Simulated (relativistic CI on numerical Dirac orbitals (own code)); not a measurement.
## Rf LXX: sensitivity of the levels to the model

Base calculation: Dirac-Coulomb-Breit CI, KLI orbitals optimised for each configuration, model QED, unscaled Slater integrals.

Configurations in the expansion (outside the closed core [Ar] 3d10): 4s2 4p5, 4s2 4p4 4d, 4s 4p6, 4s2 4p4 4f, 4s 4p5 4d, 4s 4p5 4f, 4s2 4p3 4d 4f, 4s 4p4 4d2, 4p6 4d, 4p6 4f, 4s 4p4 4f2, 4s2 4p4 5s, 4p5 4d 4f, 4s2 4p3 4f 5s, 4s2 4p4 5p, 4s 4p4 4d 5s, 4p6 5s, 4s2 4p4 5d, 4s 4p5 5s, 4s2 4p4 5f, 4s2 4p4 5g, 4s 4p5 5p, 4p5 4f 5s, 4s 4p5 5d, 4s2 4p4 6s, 4s 4p5 5f, 4s2 4p4 6p, 4s2 4p3 4d2, 4s2 4p2 4d3, 4s2 4p2 4d2 4f, 4s 4p3 4d3, 4s 4p3 4d2 4f, 4s2 4p2 4d2 5s, 4p5 4d2, 4p4 4d3, 4p4 4d2 4f, 4p4 4d2 5s, 4p5 4d 5s, 4p4 4d 4f 5s, 4p4 4d 5s2, 4s2 4p3 5s2, 4s2 4p2 4d 5s2, 4s2 4p2 4f 5s2, 4s 4p3 4d 5s2, 4s 4p3 4f 5s2. Double excitations out of closed p, d and f shells are left out; levels of such configurations are missing from the list, as are those of other unlisted configurations, and high levels can miss mixing partners. These lack a partner that the ground configuration has and come out too high: 4s2 4p4 5p, 4s2 4p4 5d, 4s 4p5 5s, 4s2 4p4 5f, 4s2 4p4 5g.

Variants: (1) P86 correlation estimate; (2) configuration mixing switched off; (3) one mean potential for all configurations. Shifts of the energy above 4s2 4p5 2P°_3/2, in eV, for the lowest level and the first level of each name with at least 55 % of one term (blank where a level changes its place among those of its configuration and J or its character, or is not in the variant):

```csv
Level,Base,Δ(1),Δ(2),Δ(3)
4s2 4p5 2P°_3/2,0.000,0.000,0.000,0.000
4s2 4p4 4d 2D_3/2,283.525,+0.240,+0.065,-0.164
4s2 4p4 4d 4F_9/2,379.332,+0.240,-0.725,-0.166
4s2 4p4 4d 2P_1/2,386.931,+0.240,+1.332,-0.166
4s2 4p4 4d 2D_5/2,400.840,+0.241,-0.068,-0.166
4s2 4p5 2P°_1/2,603.595,+0.018,+2.193,-0.007
4s2 4p4 4f 4G°_11/2,729.160,+1.934,+0.150,-0.487
4s2 4p4 4f 2F°_7/2,738.734,+1.893,+0.081,-0.484
4s 4p6 2S_1/2,805.141,+0.058,+14.007,-0.026
4s2 4p4 4d 4D_1/2,856.974,+0.243,+0.507,-0.173
4s2 4p4 4d 2G_7/2,871.427,+0.254,+1.569,-0.175
```

At this charge energies of transitions that change n are usually good to better than 1 %, and those within a shell (Δn = 0) to a few per cent.

Ionisation energy from the two ground configurations alone: base 5209.67 eV; P86 correlation estimate 5211.67 eV. The NIST ASD value (theoretical) is 5210 eV.

LS names give the leading component of a level, which can be under half, so a name can repeat, a term be missing and a line seem to break the LS rules.

Run times: 4 timed runs behind this needed 10 to 11 s of wall time each, on one thread of AMD EPYC 9R45 (Zen 5). The hosts were shared with other jobs.
